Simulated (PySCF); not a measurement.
The PySCF input:
```python
from pyscf import gto, scf, dft

mol = gto.M(
    atom='''
Cl    2.16430428    0.65063115   -0.02488394
C     0.96868077   -0.56892736   -0.03455329
C    -0.33236363   -0.29237070   -0.00141803
Cl   -0.96728152    1.29724732    0.05435331
Cl   -1.50022928   -1.55086072   -0.01269355
H     1.33660808   -1.58151327   -0.06936094
''',
    basis='3-21g',
    verbose=3,
)

mf = dft.RKS(mol)
mf.xc = 'm06'
mf.kernel()
mf.analyze()
```

### Question
What is the computed number of basis functions (M06/3-21G run with PySCF)?

### Answer
59

### Question
Predict the dipole moment from M06/3-21G.

### Answer
1.17 D

### Question
What nuclear repulsion energy does M06/3-21G give?

### Answer
319.6643 Eh
